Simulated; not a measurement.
Compare A (`BN/C(C)=C\F`) with its isomer B (`C=CB(N)CF`).

Program: an electronic-structure code. Geometries: PBE0-D4/def2-TZVP. ΔE: electronic, gas phase. CCSD(T)/CBS adds triple-zeta CCSD(T) − MP2 to the extrapolated MP2 energy (def2 sets, frozen cores). DFT in def2-TZVPP. B3LYP here is the variant with VWN-RPA as its local correlation; programs differ in this. One conformer a species, not always the lowest.

Q: Which isomer does CCSD(T)/CBS put lower? Give the gap. (Estimate.)

A: Computed: B, by 12.9 kcal/mol.

Q: Give E(B) − E(A) in kcal/mol with B3LYP, MP2/def2-TZVPP, PBE0-D4, ωB97M-V, B3LYP-D4, CCSD(T)/def2-TZVPP, HF/def2-TZVPP. (Best estimate.)

A: The calculation gave: B3LYP -12.0, MP2/def2-TZVPP -12.1, PBE0-D4 -10.7, ωB97M-V -12.6, B3LYP-D4 -11.6, CCSD(T)/def2-TZVPP -12.5, HF/def2-TZVPP -14.2. None reverses the order clearly.

Largest T1 diagnostic: 0.013.

In def2-TZVPP, CCSD(T) changes the Hartree–Fock value by +1.7 kcal/mol (the triples alone add +0.7 kcal/mol) and MP2 changes it by +2.1 kcal/mol. From PBE to PBE0 (25 % exact exchange), in def2-TZVPP and without D4, E(B) − E(A) moves by −0.9 kcal/mol.

Wall-clock times of runs on species here (13 atoms): PBE0-D4/def2-TZVPP single point (2 runs), 2.8 to 3.2 s each; CCSD(T)/def2-TZVPP single point (2 runs), 4.8 to 5.8 min each. They ran on 4 threads of Arm Neoverse V1 or Arm Neoverse V2. The hosts were shared with other jobs. The program was a development build.
